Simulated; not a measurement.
Reaction (cleavage of the Si–B bond): `B[SiH](Cl)Br` + NH₃ → `N[SiH](Cl)Br` + BH₃

Isolated molecules relaxed with PBE0-D4/def2-TZVP; ΔE leaves out vibrations. CBS: MP2 limit from def2 TZ/QZ plus the TZ coupled-cluster correction, frozen cores. This one scheme is used for every species. DFT in def2-TZVPP. For Br outer-core shells are correlated without core-valence functions, which leaves a few kJ/mol of doubt a bond. Scalar relativity is left out up to krypton. One conformer a species, not always the lowest. Close contacts that the SMILES don't draw, and that count in the energies: Br···B 2.50 Å in `B[SiH](Cl)Br`.

| species | PBE-QIDH energy (Eh) |
| --- | --- |
| `B[SiH](Cl)Br` | -3349.50329 |
| NH₃ | -56.50944 |
| `N[SiH](Cl)Br` | -3379.47788 |
| BH₃ | -26.56446 |

**Question.** Work out ΔE.

**Answer.** ΔE = (-3379.47788) + (-26.56446) − (-3349.50329) − (-56.50944) = -0.02961 Eh = -77.7 kJ/mol. CCSD(T)/CBS gives -80.5 kJ/mol.

Largest T1 diagnostic among the species: 0.010.

From r2SCAN to r2SCAN0 (25 % exact exchange), in def2-TZVPP and without D4, ΔE moves by −8.1 kJ/mol. In def2-TZVPP, CCSD(T) changes the Hartree–Fock value by +46.1 kJ/mol (the triples alone add +7.2 kJ/mol) and MP2 changes it by +39.9 kJ/mol. Leaving LDA and LC-ωPBE aside and taking each functional with its dispersion term where it has one, the values, not all of them listed here, spread over 48.4 kJ/mol, from BHLYP-D4 to PBE-D4. LDA lies +5.7 kJ/mol from PBE without D4.

Wall-clock times of runs on species here (4 to 7 atoms): PBE-D4/def2-TZVPP single point (4 runs), 0.65 to 3.1 s each; BHLYP-D4/def2-TZVPP single point (4 runs), 0.4 to 4.3 s each; PBE0-D4/def2-TZVP relaxation (4 runs), 2 to 40 s each; PBE0-D4/def2-TZVP vibrational analysis (4 runs), 3.5 s to 2.4 min each. They ran on 2 to 4 threads of various AMD EPYC and Arm Neoverse processors (where recorded). Some hosts were shared, and the program was a development build.
